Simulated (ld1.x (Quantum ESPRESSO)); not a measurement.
## Scattering properties, ultrasoft potential for astatine

astatine, ultrasoft, made with ld1.x (Quantum ESPRESSO) 7.5 (LDA (PZ), scalar-relativistic). Core [Xe] 4f14 5d10, reference 6s1.75 6p5.25. Waves: 6s (bound): rcut 1.35, rcutus 1.75 bohr; 6s channel at -1.05 Ry: rcut 1.35, rcutus 1.75 bohr; 6p (bound): rcut 1.80, rcutus 2.45 bohr; 6p channel at 0.55 Ry: rcut 1.80, rcutus 2.45 bohr; 6d channel at 0.45 Ry: rc 2.55 bohr. Local part: the d channel. Core correction: none. Augmentation charge: built from norm-conserving waves at rcut, not smoothed further.

The phase is arctan(r·u′/u) with u = r·R(r), unwrapped; energies in Ry, scanned from -3 to 5 Ry. A pole is an energy at which the radial function vanishes at the test radius. The pseudo phase is shifted by a multiple of π to meet the all-electron one at the reference energy, and phase errors are pseudo minus all-electron; the curves can meet again beyond the range given. Levels narrower than the energy grid can be missing from the lists of poles.

Task: For each channel, where are the poles, and over which energies does the pseudopotential scatter like the atom?

Result:

```tsv
channel	radius (bohr)	reference energy (Ry)	poles, all-electron	poles, pseudo	unbroken range about the reference energy with phases within 0.05 rad	phase error 1 Ry above the reference energy (rad)
s	2.76	-1.46	-0.86	-0.86	below 2.6	-0.000
p	2.76	-0.52	0.81	0.81	below 3.7	-0.000
d	2.76	0.45	-2.91, 3.35	2.71	-2.7 to 1.7	-0.048
```

The ghost test of this file was not conclusive. Its overlap operator is not positive definite in a basis up to 400 Ry (lowest eigenvalue s -0.36), so the file is unfit for use: the generalised eigenproblem breaks down once the basis is large enough, and its test numbers describe a broken file.

Phases in the s channel:

```csv
E (Ry),all-electron,pseudo
-3.00,1.261,1.261
-2.76,1.220,1.220
-2.52,1.159,1.159
-2.28,1.049,1.049
-2.04,0.802,0.802
-1.80,0.056,0.056
-1.56,-0.973,-0.973
-1.32,-1.347,-1.347
-1.08,-1.496,-1.496
-0.84,-1.576,-1.576
-0.60,-1.630,-1.630
-0.36,-1.670,-1.671
-0.12,-1.705,-1.705
0.12,-1.738,-1.738
0.36,-1.770,-1.771
0.60,-1.806,-1.806
0.84,-1.846,-1.846
1.08,-1.896,-1.895
1.32,-1.960,-1.959
1.56,-2.048,-2.046
1.80,-2.179,-2.174
2.04,-2.390,-2.377
2.28,-2.744,-2.715
2.52,-3.259,-3.211
2.76,-3.743,-3.696
3.00,-4.055,-4.019
3.24,-4.240,-4.213
3.48,-4.356,-4.335
3.72,-4.435,-4.416
3.96,-4.491,-4.474
4.20,-4.533,-4.518
4.44,-4.566,-4.553
4.68,-4.593,-4.580
4.92,-4.616,-4.603
```

The calculation behind this needed 1.7 s (wall time) on one thread (processor not recorded).
